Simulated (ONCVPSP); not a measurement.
**Hardness and transferability of assorted potentials**

Generated with ld1.x 7.5 (TM, RRKJ, ultrasoft, PAW), atompaw 4.2 or ONCVPSP 4.0.1. The cutoff is in Ry: for ld1.x and atompaw files where the sum of valence levels is converged to 10 mRy in a Bessel basis, for ONCV files where the hardest occupied wave has 1 mHa per electron of residual kinetic energy. The error is the largest all-electron minus pseudo excitation energy over each file’s own four to seven test configurations (ionisations up to +4, promotions, holes and added fractions of an electron), all of which were solved. The labels leave out finer settings (local radius, basis sizes, second energies), which also bear on the numbers. Spin-polarised tests are not counted. The rows are a selection from randomly drawn settings: files with unsolved tests, undetermined cutoffs or missed reference levels are left out.

A true bound ghost makes a file unfit for plane-wave use even where its test errors are small: the radial tests pick states by their node count and pass the ghost by.

```csv
element,potential,cutoff (Ry),largest error (meV),bound ghosts
C,"ONCV, LDA (Perdew-Wang 92), scalar-relativistic, rc 1.00/2.80 (sp), local smoothed, core correction yes, reference 2s2 2p2, qcut 5/5.6, projectors 2/2",84,+1344,none
F,"ONCV, PBE, fully relativistic, rc 0.75/1.50/1.55 (spd), local smoothed, core correction yes, reference 2s2 2p5, qcut 8.5/7.1/5.5, projectors 2/2/2",291,+1864,none
Si,"ONCV, PBE, scalar-relativistic, rc 1.40/2.20/2.00 (spd), local smoothed, core correction yes, reference 3s2 3p1, qcut 4.2/3.5/5.2, projectors 1/1/1",16,+86,none
Rb,"ONCV, LDA (Perdew-Zunger), scalar-relativistic, rc 1.55/2.00/1.70 (spd), local smoothed, core correction yes, reference 4s2 4p6, qcut 4.1/7.8/6.8, projectors 2/2/3",123,-0.5,none
Tc,"ONCV, PBE, scalar-relativistic, rc 1.65/1.75/2.00 (spd), local smoothed, core correction yes, reference 4s2 4p6 4d5 5s1.5 5p0.5, qcut 8.8/6.7/8.4, projectors 3/2/3",48,-5.4,none
Bk,"ONCV, LDA (Perdew-Wang 92), scalar-relativistic, rc 2.10/1.55/2.85/1.20 (spdf), local f, core correction yes, reference 5f8 6s2 6p6 6d1 7s2, qcut 7.1/4.2/3.9/11.5, projectors 2/1/2/0",145,-121,"s, p"
```

Task: Fill in the row for Si: ONCV, PBE, non-relativistic, rc 1.95/2.20/2.35 (spd), local smoothed, core correction yes, reference 3s2 3p2, qcut 3.1/3.4/4.3, projectors 2/2/2.

Result: cutoff 28 Ry, largest error -51 meV, bound ghosts: none.

Task: Fill in the row for Bi: ONCV, LDA (Perdew-Wang 92), scalar-relativistic, rc 1.65/2.50 (sp), local smoothed, core correction yes, reference 6s2 6p2, qcut 3.8/2.8, projectors 2/2.

Result: cutoff 73 Ry, largest error -419 meV, bound ghosts: s.

Timing: 8 timed runs behind this took 1.9 to 8 s of wall time each (median 3.3 s), on one thread (processor not recorded).
